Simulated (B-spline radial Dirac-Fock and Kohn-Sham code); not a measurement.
## Fm³⁺ 4p3/2: cross section and angular parameters

System: fermium as Fm³⁺ in the configuration 1s2 2s2 2p6 3s2 3p6 3d10 4s2 4p6 4d10 4f14 5s2 5p6 5d10 5f11 6s2 6p6; threshold 1393.0 eV (orbital energy of the model). Calculated with a radial atomic solver, using Dirac-Hartree-Slater photoionisation with a Latter tail; cross sections with all multipoles, angular parameters from the dipole term and its interference with E2.

The run's input, task.json:

```json
{"items": [{
  "Z": 100,
  "q": 3,
  "cfg": [[1, 0, 2], [2, 0, 2], [2, 1, 6], [3, 0, 2], [3, 1, 6], [3, 2, 10], [4, 0, 2], [4, 1, 6], [4, 2, 10], [4, 3, 14], [5, 0, 2], [5, 1, 6], [5, 2, 10], [5, 3, 11], [6, 0, 2], [6, 1, 6]],
  "A": 257,
  "rrms": 5.8852,
  "do": "xps",
  "hv": [55.3, 67.7, 100, 131.0, 145.0, 150, 221.0, 277.0, 300, 386.0, 400, 498.0, 499.0, 596.0, 603.0, 700.0, 728.0, 737.0, 800, 1486.9, 2000, 2680.0, 2984.4, 3500.0, 3720.0, 7390.0, 8370.0, 10700.0, 11400.0, 12000.0]
}]}
```

Run with: `python xray2_run.py task.json out`

For linearly polarised light dσ/dΩ = σ/(4π) [1 + β P₂(cos θ) + (δ + γ cos²θ) sin θ cos φ], with θ from the polarisation vector and φ the angle between the beam and the projection of the electron momentum on the plane normal to the polarisation.

```csv
hν (eV),σ (kb),β,γ,δ
1486.9,118,-0.178,-0.238,0.221
2000,82.4,0.759,0.390,0.081
2680,54.3,1.146,0.397,0.020
2984.4,46.1,1.243,0.343,0.009
3500,?,?,?,?
3720,32.3,1.399,0.199,-0.002
7390,9.09,1.675,-0.055,0.014
8370,7.05,1.703,-0.023,0.019
10700,4.17,1.744,0.132,0.031
11400,3.63,1.752,0.190,0.033
12000,3.24,1.757,0.243,0.035
```

**Question.** Give the values at 3500 eV.

**Answer.** σ = 35.8 kb, β = 1.361, γ = 0.241, δ = 0.000.
